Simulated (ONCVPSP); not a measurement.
Building the ONCV potential for curium (PBE, fully relativistic).

Cm (Z = 96), optimised norm-conserving Vanderbilt (ONCV), made with ONCVPSP 4.0.1 (PBE, fully relativistic). Core [Rn], reference 5f8 7s2. Waves: 7s: rc 2.70 bohr, ncon 4, nbas 8, qcut 2.3 1/bohr, 2 projectors, debl 3.3 Ha; p scattering state at 0.2 Ha: rc 2.35 bohr, ncon 4, nbas 7, qcut 3.8 1/bohr, 1 projector; d scattering state at 0.03 Ha: rc 2.80 bohr, ncon 4, nbas 9, qcut 3.5 1/bohr, 1 projector; 5f: rc 1.05 bohr, ncon 3, nbas 7, qcut 10.1 1/bohr, 1 projector. Local part: polynomial inside 0.95 bohr (lpopt 5, dvloc0 3 Ha). Core correction: none.

Open shells are filled in proportion to 2j + 1.

All-electron outer shells of the reference configuration (PBE, scalar-relativistic, ld1.x):

```json
{"shell": "7s", "level (eV)": "-3.91", "outermost node (bohr)": "1.62", "outermost maximum (bohr)": "3.40"}
{"shell": "5f", "level (eV)": "-3.06", "outermost node (bohr)": "0.40", "outermost maximum (bohr)": "0.93"}
```

Question: Does the generator finish with these settings?

Answer: No. ONCVPSP 4.0.1 stopped with "optimize: ERROR ps0norm > uunorm, code will stop": the continuity conditions at rc already need more norm inside rc than the all-electron wave has, so norm conservation cannot be met. It happened in the s channel.

Cost: the ONCVPSP run behind this lasted 0.58 s of wall time on one thread (processor not recorded).
